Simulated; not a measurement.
Isolated molecules relaxed with PBE0-D4/def2-TZVP; ΔE leaves out vibrations. CCSD(T)/CBS adds triple-zeta CCSD(T) − MP2 to the extrapolated MP2 energy (def2 sets, frozen cores). This one scheme is used for every species. Functionals use def2-TZVPP. For Br outer-core shells are correlated without core-valence functions, which leaves a few kJ/mol of doubt a bond. Scalar relativity is left out up to krypton. Each species was taken in one conformer, which may not be the lowest.

Reaction (β-hydride elimination): `C[CH2][Al]([F])[Br]` → `[F][AlH][Br]` + ethylene

`C[CH2][Al]([F])[Br]`:

```xyz
10

C     0.783    0.744    0.777
C    -0.564    0.417    0.133
Al   -0.598   -1.146   -1.015
F    -1.986   -1.605   -1.773
Br    1.212   -2.427   -1.393
H     0.718    1.635    1.407
H     1.141   -0.076    1.404
H     1.555    0.928    0.027
H    -1.336    0.268    0.899
H    -0.925    1.262   -0.465
```

`[F][AlH][Br]`:

Cartesian coordinates in Å:
```
F 0.970 -1.386 0.042
Al 0.123 0.019 0.103
Br -1.698 0.193 -1.185
H 0.605 1.173 1.040
```

`C=C`:

Z-matrix (Å, degrees):
```
C
C 1 1.323
H 1 1.085 2 121.7
H 1 1.085 2 121.7 3 -180.0
H 2 1.085 1 121.7 3 -0.0
H 2 1.085 1 121.7 3 -180.0
```

| level | ΔE (kJ/mol) |
| --- | --- |
| ωB97M-V | 147.1 |
| CCSD/def2-SVP | 139.3 |

**Question.** What does CCSD(T)/CBS give? (Estimate.)

**Answer.** The calculation gave: +141.4 kJ/mol. The listed levels differ from it by 5.7, -2.1 kJ/mol.

**Question.** What do rigid-rotor, harmonic-oscillator terms from PBE0-D4/def2-TZVP frequencies (298.15 K, 1 bar) make of the CCSD(T)/CBS value? (Estimate.)

**Answer.** The program gave: ΔZPE = -18.4 kJ/mol, ΔH = +124.8 kJ/mol, ΔS = 137 J/(mol·K), ΔG = +83.8 kJ/mol. Modes under 50 cm⁻¹ make the entropy rough.

Largest T1 diagnostic among the species: 0.011.

The D4 term adds +13.5 kJ/mol with B3LYP and +7.5 kJ/mol with PBE0; it sums over pairs of atoms, weighted by their polarisabilities, and B3LYP, whose exchange is more repulsive, gets the larger term. From BLYP to BHLYP (50 % exact exchange), in def2-TZVPP and without D4, ΔE moves by +23.4 kJ/mol.

B3LYP here is the variant with VWN-RPA as its local correlation; programs differ in this.

CCSD(T)/CBS has its own doubt, a few kJ/mol and more with outer-core shells, so smaller differences from it don't rank the levels.

Wall times of runs on species here (4 to 10 atoms): CCSD(T)/def2-SVP single point (3 runs), 0.35 to 8.5 s each; PBE0-D4/def2-TZVPP single point (3 runs), 0.5 to 3.2 s each; B97M-V/def2-TZVPP single point (3 runs), 1.6 to 10 s each; PBE0-D4/def2-TZVP relaxation (3 runs), 2.9 to 40 s each; CCSD(T)/def2-TZVPP single point (3 runs), 2.7 s to 4 min each; PBE0-D4/def2-TZVP vibrational analysis (3 runs), 12 s to 2.6 min each. They ran on 2 to 4 threads of AMD EPYC 7R13 or Arm Neoverse V2 (where recorded). Some hosts were shared, so the times are rough. The program was a development build.
